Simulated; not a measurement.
The numbers below are computed, except where a source is named.
Kinetic energies: the exact non-interacting value of the Kohn-Sham orbitals and orbital-free approximations, in hartree. Species: In+ [Kr] 4d10 5s2; He [He]; Cn [Rn] 5f14 6d10 7s2; Ra [Rn] 7s2. Level of theory: non-relativistic Kohn-Sham, exchange-only PBE, spin-polarised, spherical densities, point nucleus (a radial shooting solver on a logarithmic mesh with Libxc functionals). Every spin shell is full or empty, so the densities are truly spherical. Functionals are evaluated on that one density, not self-consistently.

| functional | In+ | He | Cn | Ra |
|---|---|---|---|---|
| exact | 5739.32 | 2.85204 | 40935.6 | 23092.7 |
| Thomas-Fermi | 5434.1 | 2.5234 | 39244 | 22063 |
| von Weizsacker | 2401.0 | 2.8520 | 12934 | 7916.2 |
| TF + vW | 7835.1 | 5.3754 | 52178 | 29979 |
| TF + vW/9 | 5700.9 | 2.8403 | 40681 | 22942 |
| TF + vW/5 | 5914.3 | 3.0938 | 41831 | 23646 |
| LC94 | 5743.7 | 2.8318 | 40953 | 23102 |
| APBEK | 5746.9 | 2.8303 | 40957 | 23107 |
| revAPBEK | 5757.2 | 2.8555 | 41004 | 23137 |
| Perdew 92 | 5701.4 | 2.8409 | 40684 | 22944 |
| Thakkar | 5707.4 | 2.8411 | 40583 | 22910 |
| Pearson | 5686.7 | 2.7044 | 40633 | 22909 |
| LKT | 6849.4 | 4.5205 | 46679 | 26640 |
| PG1 | 6611.8 | 4.3007 | 45398 | 25856 |
| DePristo-Kress | 5734.6 | 2.8310 | 40854 | 23050 |
| Ernzerhof | 5717.0 | 2.9303 | 40753 | 22988 |

Cost: 4 timed runs behind this took 0.1 to 0.44 s of wall time each, on one thread (processor not recorded).
